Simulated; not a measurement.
The numbers below are computed, except where a source is named.
All-electron atom: Bk57+ in [Kr] 4d4. Code: a radial shooting solver on a logarithmic mesh with Libxc functionals. Model: scalar-relativistic Kohn-Sham, r2SCAN, spin-polarised, spherical densities, finite nucleus; open shells are filled with parallel spins first (spin-orbit coupling, left out, can overturn this in heavy ions); meta-GGA in the generalised Kohn-Sham scheme; Fermi nuclear charge, rms radius 5.82 fm (estimated from 0.836 A^(1/3) + 0.57 fm).

Unscreened Slater integrals over Kohn-Sham orbitals (eV). They are taken over the spin-up orbitals.

| integral | value |
|---|---|
| F0(4d,4d) | 85.481 |
| F2(4d,4d) | 43.420 |
| F4(4d,4d) | 29.644 |
| F0(4d,4p) | 85.041 |
| F2(4d,4p) | 43.337 |
| G1(4d,4p) | 53.618 |
| G3(4d,4p) | 34.477 |
| F0(4d,4s) | 87.294 |
| G2(4d,4s) | 43.417 |
| F0(4d,3d) | 109.03 |
| F2(4d,3d) | 33.202 |
| F4(4d,3d) | 16.868 |
| G0(4d,3d) | 10.414 |
| G2(4d,3d) | 13.513 |
| G4(4d,3d) | 10.721 |
| F0(4p,4p) | 84.889 |
| F2(4p,4p) | 43.970 |
| F0(4p,4s) | 87.051 |
| G1(4p,4s) | 57.977 |
| F0(4p,3d) | 107.30 |
| F2(4p,3d) | 31.450 |
| G1(4p,3d) | 10.120 |
| G3(4p,3d) | 10.318 |
| F0(4s,4s) | 89.512 |
| F0(4s,3d) | 111.52 |
| G2(4s,3d) | 11.115 |
| F0(3d,3d) | 193.77 |
| F2(3d,3d) | 99.362 |
| F4(3d,3d) | 64.085 |

Derived for the open shells (J is the average intra-shell exchange parameter used in DFT+U). 4d: Racah B = F2/49 - 5 F4/441 = 0.5500 eV, C = 35 F4/441 = 2.353 eV, C/B = 4.28, F4/F2 = 0.683, J = (F2 + F4)/14 = 5.219 eV.

Cost: the calculation behind this took 0.2 s on one thread (processor not recorded).
